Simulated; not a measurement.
Geometry optimisation, RKS PBE0/6-31G* in the program.

Input:

```yaml
crystal:
  periodic: [false, false, false]
  atoms:
    - { symbol: "N", position_ang: [-0.92243, 0.77063, 0.33168] }
    - { symbol: Si, position_ang: [0.00888, -0.88451, 0.47522] }
    - { symbol: C, position_ang: [1.28689, -0.31327, -0.87772] }
    - { symbol: O, position_ang: [1.13177, 0.78655, -1.34849] }
    - { symbol: H, position_ang: [-0.93705, 1.34333, 1.17799] }
    - { symbol: H, position_ang: [-1.88635, 0.70598, -0.0024] }
    - { symbol: H, position_ang: [-0.37699, 1.29491, -0.39373] }
    - { symbol: H, position_ang: [0.52889, -0.88249, 1.83112] }
    - { symbol: H, position_ang: [-0.9527, -1.87143, 0.01664] }
    - { symbol: H, position_ang: [2.1191, -0.9497, -1.21029] }
total_charge: 1
basis:
  gaussian: { orbitals: "6-31G*" }
hamiltonian:
  xc: pbe0
relax:
  f_tol: 0.015
  max_steps: 40
output:
  orbitals: {}
```

Command:

```bash
$ dft run input.yaml --threads 1 --pin off --max-ram 2048MiB --backend cpu --events-out ev --progress --plain --runs-dir out
```

**Question.** Where does it end, and by what steps?

**Answer.** It converged. After 4 steps the energy has fallen by 0.043 eV; Si2 moved furthest, 0.05 Å.

```csv
step,energy less start (eV),largest force component (eV/Å),accepted
0,0.0000,1.035,yes
1,-0.0396,0.201,yes
2,-0.0428,0.040,yes
3,-0.0423,0.095,no
4,-0.0430,0.011,yes
```

```xyz
10
Properties=species:S:1:pos:R:3
N -0.932 0.788 0.330
Si 0.008 -0.844 0.453
C 1.309 -0.319 -0.893
O 1.152 0.788 -1.365
H -0.943 1.342 1.191
H -1.901 0.700 0.009
H -0.392 1.315 -0.395
H 0.507 -0.917 1.839
H -0.950 -1.891 0.051
H 2.143 -0.963 -1.221
```

Whether the end is a true minimum wasn't checked by a vibrational analysis.

Run time: 30 s on 1 thread of AMD EPYC (Zen 3), on a shared host, peak memory 0.16 GiB.
